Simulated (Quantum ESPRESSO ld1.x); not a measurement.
Values are calculated unless marked as measured or tabulated.
Problem. These are the eigenvalues of the occupied orbitals of an atom or ion with whole-number occupations (hartree). Code: ld1.x of Quantum ESPRESSO 7.5. Model: scalar-relativistic Kohn-Sham, LDA (Slater exchange, Perdew-Zunger correlation), spin-polarised, spherical densities, point nucleus.

1s up: -3829.41
1s down: -3829.41
2s up: -704.944
2s down: -704.942
2p up: -594.147
2p down: -594.145
3s up: -175.899
3s down: -175.898
3p up: -144.793
3p down: -144.791
3d up: -115.975
3d down: -115.973
4s up: -44.1730
4s down: -44.1702
4p up: -33.9974
4p down: -33.9944
4d up: -23.1498
4d down: -23.1466
4f up: -11.4169
4f down: -11.4135
5s up: -10.2967
5s down: -10.2896
5p up: -7.24475
5p down: -7.23675
5d up: -3.91704
5d down: -3.90352
6s up: -2.60952
6s down: -2.56414
6p up: -1.86822
6p down: -1.81861

Which element is it, and in what charge state? The configuration may be excited. Open shells, if any, are filled with parallel spins first.

Solution. Z = 88, radium, charge +4: Ra4+ in [Hg] 6p4. The list shows which subshells hold electrons but not how many an open one holds; the 1s level, -3829.4 hartree, gives Z - s = 87.5 by -(Z - s)^2/2, which with screening and relativity narrows Z to a few neighbours, and the depths of the outer levels then fix element, charge and occupations together.

Time and hardware: the calculation behind this needed 0.92 s on one thread (processor not recorded).
